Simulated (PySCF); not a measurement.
## `C(SC)[SiH3]`, C2H8SSi

Geometry:
```
atom   x (Å)   y (Å)   z (Å)
  C1   2.387   0.275   0.353
  S2   0.870  -0.088   1.259
  C3  -0.333  -0.027  -0.085
 Si4  -2.078  -0.398   0.546
  H5   2.345   1.269  -0.117
  H6   2.588  -0.488  -0.415
  H7   3.208   0.264   1.083
  H8  -0.080  -0.768  -0.864
  H9  -0.336   0.970  -0.558
 H10  -2.483   0.608   1.571
 H11  -2.130  -1.763   1.149
 H12  -3.026  -0.334  -0.608
```

Method used: PySCF 2.14.0, GIAO HCTH407/aug-pcSseg-1 magnetisability, rotational g tensor and spin-rotation constants, non-relativistic, gas phase. Geometry: PBE0-D3(BJ)/def2-SVP.

Give the nuclear spin-rotation constants along the inertial axes (H = +C I·J) beside the isotropic shieldings.

Rotational constants 14.8657, 1.8801, 1.7406 GHz. A star marks the isotopologue with that one atom substituted, in its own axes.
```
atom  isotope  Caa (kHz)  Cbb (kHz)  Ccc (kHz)  mean (kHz)  σ (ppm)
  H5       1H     -1.441     -0.110     -0.029      -0.527     28.9
  H6       1H     -1.442     -0.110     -0.029      -0.527     28.9
  H7       1H     -0.295     -0.093     -0.189      -0.192     29.1
  H8       1H     -1.350     -0.118     -0.045      -0.505     29.1
  H9       1H     -1.351     -0.121     -0.042      -0.504     29.1
 H10       1H     -1.271     -0.087     -0.009      -0.456     27.3
 H11       1H     -1.274     -0.091     -0.005      -0.457     27.3
 H12       1H     -0.453     -0.028     -0.156      -0.212     27.2
  C1     13C*      2.139      0.306      0.313       0.920    153.8
  S2     33S*      2.299      0.513      0.517       1.109    533.3
  C3     13C*      2.338      0.272      0.285       0.965    159.5
 Si4    29Si*     -7.687     -1.070     -0.988      -3.248    415.1
```
For the geometry as given, no vibrational averaging.

The PySCF run behind this (12 atoms in its input) took 26 s of wall time on one thread of Arm Neoverse V1, with a peak memory of 0.6 GiB. The host was shared, so the time is rough.
